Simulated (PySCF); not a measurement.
B(H)3(HNMe2) (C₂H₁₀BN), SMILES B.CNC (of its parts, which are bonded in the computed structure), neutral, multiplicity 1.

The structure is a stationary point at PBE-D3(BJ)/def2-SVP. The isomer is the one that the SMILES or the coordinates give; other isomers of the formula were not compared.

All values below come from TDA-PBE/def2-SVPD run with PySCF.

Vertical excitations. The molecule is in vacuum. State labels are in the subgroup Cs.

| state | symmetry | energy (eV) | λ (nm) | f | main pairs |
|---|---|---|---|---|---|
| S1 | A" | 5.70 | 217 | 0.013 | HOMO→LUMO 100 % |
| S2 | A' | 5.75 | 216 | 0.014 | HOMO−1→LUMO 100 % |
| S3 | A" | 6.75 | 184 | 0.007 | HOMO→LUMO+1 100 % |
| S4 | A' | 6.81 | 182 | 0.002 | HOMO−1→LUMO+1 98 % |
| S5 | A" | 7.01 | 177 | 0.003 | HOMO−1→LUMO+2 100 % |
| S6 | A' | 7.02 | 177 | 0.019 | HOMO→LUMO+2 97 % |
| S7 | A" | 7.35 | 169 | 0.033 | HOMO→LUMO+3 99 % |
| S8 | A' | 7.38 | 168 | 0.039 | HOMO−1→LUMO+3 81 %, HOMO−2→LUMO 18 % |
| S9 | A' | 7.42 | 167 | 0.019 | HOMO−2→LUMO 79 %, HOMO−1→LUMO+3 18 % |
| S10 | A" | 7.57 | 164 | 0.009 | HOMO→LUMO+4 99 % |
| T1 | A" | 5.64 | 220 | 0 | HOMO→LUMO 100 % |
| T2 | A' | 5.66 | 219 | 0 | HOMO−1→LUMO 100 % |
| T3 | A" | 6.72 | 185 | 0 | HOMO→LUMO+1 100 % |
| T4 | A' | 6.74 | 184 | 0 | HOMO−1→LUMO+1 99 % |
Triplets are in the Tamm–Dancoff approximation.
